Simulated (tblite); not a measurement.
C4H6Na2Pb9 (Zintl) at step 4 of a GFN2-xTB optimisation (tblite, gas phase), coordinates in Å:

```
  1 Pb    0.1888   -0.0098    4.9372
  2 Pb    2.4830   -0.0117    2.9438
  3 Pb    0.1230    2.3127    2.9457
  4 Pb   -2.0869    0.0076    2.9327
  5 Pb    0.1980   -2.3543    2.9638
  6 Pb    1.6026    1.3596    0.4630
  7 Pb   -1.4726    1.5989    0.3904
  8 Pb   -1.1311   -1.3520    0.4521
  9 Pb    1.8663   -1.6761    0.3918
 10 C     3.0970    2.8922   -0.7352
 11 C     3.1554    2.8585   -2.0505
 12 H     3.7481    3.6094   -0.2226
 13 H     3.7919    3.4912   -2.6678
 14 H     2.5433    2.1744   -2.6331
 15 C    -2.7303   -2.8805   -0.7185
 16 C    -2.8551   -2.7812   -2.0353
 17 H    -3.2730   -3.7062   -0.2377
 18 H    -3.4655   -3.4339   -2.6589
 19 H    -2.2990   -2.0474   -2.6051
 20 Na    0.6008   -0.0331   -2.0694
 21 Na   -4.0837   -0.0187    0.2140
```

Spin-orbit coupling is left out, which matters for the heavier atoms here.

(1) What are the forces on the atoms (eV/Å)?

## Answers

(1) 
```
  1 Pb   -0.05   -0.04   -0.29
  2 Pb    0.00   -0.12    0.01
  3 Pb   -0.32    0.19   -0.13
  4 Pb   -0.19    0.01    0.01
  5 Pb    0.03   -0.17   -0.01
  6 Pb    0.34    0.56   -0.86
  7 Pb   -0.23    0.52   -0.05
  8 Pb   -0.44   -0.64   -1.11
  9 Pb    0.45   -0.43    0.13
 10 C    -0.16   -0.19    0.37
 11 C    -0.05   -0.04   -0.08
 12 H    -0.34   -0.33    0.01
 13 H    -0.01    0.00    0.25
 14 H    -0.04   -0.04   -0.05
 15 C     0.23    0.29    0.18
 16 C     0.04    0.06    0.20
 17 H     0.24    0.41    0.01
 18 H     0.03   -0.07    0.23
 19 H     0.01    0.13   -0.03
 20 Na   -0.14   -0.07    0.80
 21 Na    0.58   -0.04    0.41
```

Time and hardware: the GFN2-xTB geometry optimisation behind this (21 atoms in its input) took 2.3 s (wall time) on 2 threads of Intel Xeon 6975P-C, with a peak memory of 0.16 GiB. The host was shared with other jobs.
